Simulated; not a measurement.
Reaction: CH5GeO (SMILES C[O][GeH2], doublet) → CH5GeO (SMILES [CH3][GeH][OH], doublet)
Each species at its own B3LYP-D3(BJ)/def2-TZVP minimum, one conformer.

Property: isomerisation energy (electronic), in kJ/mol. Radicals and triplets start from unrestricted determinants; spin-orbit coupling is neglected. Cores are frozen in correlated methods (noble-gas shells, and filled d and f shells in the p block). No relativity. CBS(X,Y): correlation extrapolated as X^-3, Hartree-Fock from the larger set. A bracket is a step between two methods taken in the basis named. Double hybrids freeze cores in their MP2 part.

CCSD(T)/CBS(cc-pVTZ,cc-pVQZ) + [CCSDT(Q) - CCSD(T)]/cc-pVDZ gives -90.0 kJ/mol.

Problem. What does PBE/def2-TZVPD give here, and how do the other levels compare?

Solution. PBE gives -83.3 kJ/mol, 6.7 kJ/mol above it. Differences of the others: r2SCAN/def2-TZVPD 5.1; B3LYP/def2-TZVPD 10.6; wB97M-V/def2-TZVPD 4.8; B2PLYP/def2-TZVPD 6.6; CCSD(T)/CBS(cc-pVTZ,cc-pVQZ) 0.2 kJ/mol.
